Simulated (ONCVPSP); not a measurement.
**How hard is this Pm ONCV potential?**

- Element: promethium (Pm)
- Generator: ONCVPSP 4.0.1
- Type: optimised norm-conserving Vanderbilt (ONCV)
- Functional: PBE
- Relativity: fully relativistic
- Frozen core: [Kr] 4d10
- Valence charge: 15
- Reference configuration: 4f5 5s2 5p6 6s1 6p1
- Partial waves: 5s+6s: rc 2.82 bohr, ncon 3, nbas 7, qcut 3.6 1/bohr, 2 projectors; 5p+6p: rc 2.36 bohr, ncon 4, nbas 7, qcut 5.5 1/bohr, 2 projectors; d scattering state at 0.03 Ha: rc 2.94 bohr, ncon 4, nbas 9, qcut 3.6 1/bohr, 2 projectors, debl 0.5 Ha; 4f: rc 1.58 bohr, ncon 4, nbas 9, qcut 11.3 1/bohr, 2 projectors, debl 3.9 Ha
- Local potential: polynomial inside 1.04 bohr (lpopt 5, dvloc0 3 Ha)
- Core correction: Teter function, fcfact 3.75, rcfact 1

Open shells are filled in proportion to 2j + 1.

In the d channel the program set the typed energies aside and used -0.098, 0.402 Ha (j = l + 1/2; the other j can differ).

Task: For each optimised wave give the share of its norm inside rc, the residual kinetic energy above qcut (Ha) and the cutoffs (Ha) for errors of 10, 1, 0.1 and 0.01 mHa per electron.

Result:

```
               wave  norm inside rc  residual KE  10 mHa  1 mHa  0.1 mHa     0.01 mHa
                 5s           0.990      7.7e-07     2.6    3.6      4.4          5.2
                 6s           0.143      2.0e-05     2.0    2.9      4.4          9.2
           5p j=3/2           0.862      1.9e-06     4.1    8.2     11.6         13.7
           6p j=3/2           0.028      1.0e-06     2.7    4.3      9.3         12.8
           5p j=1/2           0.896      1.2e-06     4.7    6.2     10.6         13.2
           6p j=1/2           0.029      1.2e-06     3.2    4.8      7.1         12.6
d projector 1 j=5/2           0.532      2.1e-04     4.1    5.5      8.7         32.5
d projector 2 j=5/2           0.236      4.9e-04     4.7    6.1      8.1         17.3
d projector 1 j=3/2           0.558      2.6e-04     4.2    5.6      9.8         33.1
d projector 2 j=3/2           0.231      5.7e-04     4.7    6.2      8.7         17.9
           4f j=7/2           0.837      2.9e-05    45.9   52.6     58.7  not reached
f projector 2 j=7/2           0.221      8.8e-05    50.6   57.4     64.5        161.3
           4f j=5/2           0.846      2.2e-05    45.9   52.4     58.1        215.8
f projector 2 j=5/2           0.222      8.9e-05    50.7   57.4     64.5        161.7
```

The occupied waves need 53 Ha and 59 Ha for 1 and 0.1 mHa. Note: ghosts flagged at negative energy: s at -87.1 eV; GHOST(+) flagged for d5/2 at 51.1 eV, p3/2 at 56.8 eV, d3/2 at 71.2 eV, p1/2 at 72.2 eV. A true bound ghost makes a file unfit for plane-wave use. Tests left out (the all-electron energies of this program are off by 10 to 40 meV for near-neutral 4f atoms).

Cost: the ONCVPSP run behind this took 12 s (wall time) on one thread (processor not recorded).
